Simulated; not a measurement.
Results of a calculation; reference values are marked as such.
All-electron atom: Li III in 1s1.

Code: a radial shooting solver on a logarithmic mesh with Libxc functionals. Model: scalar-relativistic Kohn-Sham, PBE, spin-polarised, spherical densities, point nucleus; open shells are filled with parallel spins first.

Energy parts (eV):
| part | energy |
|---|---|
| total | -122.120 |
| kinetic | 121.983 |
| electron-nucleus | -244.429 |
| Hartree | 25.348 |
| exchange-correlation | -25.022 |

Orbitals (lengths in bohr, moments of r in powers of bohr; r(90%) holds 90 % of the orbital's charge):
| orbital | occ. | eigenvalue (eV) | <r^4> | r(90%) | <1/r> |
|---|---|---|---|---|---|
| 1s up | 1 | -103.6887 | 0.2995 | 0.900 | 2.994 |

The highest occupied level is 1s up at -103.69 eV. The density falls to 0.001 e/bohr^3 at r = 1.53 bohr. Spin moment in Bohr magnetons: 1.

Time and hardware: the calculation behind this needed 0.02 s of wall time on one thread (processor not recorded).
